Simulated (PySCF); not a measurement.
Al(F)(OH)2(OH2) (AlFH4O3), SMILES O.[OH][Al]([OH])[F] (of its parts, which are bonded in the computed structure), neutral, multiplicity 1.

Coordinates come from a PBE-D3(BJ)/def2-SVP optimisation. The structure was generated by enumeration; whether it is a known compound was not checked. The values are those of a single conformer.

Calculation: PBE-D3(BJ)/def2-SVP run with PySCF.

Frequencies are harmonic and unscaled.

| mode | ν (cm⁻¹) | IR (km/mol) | moving atoms (share of kinetic energy) |
|---|---|---|---|
| 1 | 121 | 2.4 | O 43 %, F 31 %, H 18 % |
| 2 | 163 | 4.1 | O 75 %, H 10 %, F 10 % |
| 3 | 184 | 92.0 | H 56 %, O 29 % |
| 4 | 235 | 21.2 | O 30 %, F 27 %, H 25 %, Al 17 % |
| 5 | 243 | 26.2 | H 58 %, O 30 % |
| 6 | 272 | 130.8 | H 67 %, O 23 % |
| 7 | 293 | 71.7 | O 49 %, H 24 %, Al 15 %, F 12 % |
| 8 | 396 | 107.6 | H 88 %, O 10 % |
| 9 | 435 | 53.7 | O 47 %, Al 43 %, H 9 % |
| 10 | 587 | 117.0 | H 68 %, O 30 % |
| 11 | 618 | 128.4 | H 75 %, O 19 % |
| 12 | 630 | 116.7 | H 56 %, O 31 %, F 13 % |
| 13 | 675 | 83.6 | H 38 %, O 37 %, F 19 % |
| 14 | 802 | 248.2 | H 49 %, O 31 %, Al 13 % |
| 15 | 893 | 139.8 | Al 49 %, F 22 %, O 18 %, H 11 % |
| 16 | 918 | 161.5 | Al 39 %, H 37 %, O 24 % |
| 17 | 1545 | 70.8 | H 93 % |
| 18 | 3363 | 216.8 | H 95 % |
| 19 | 3700 | 122.2 | H 94 % |
| 20 | 3822 | 55.0 | H 94 % |
| 21 | 3840 | 63.5 | H 94 % |
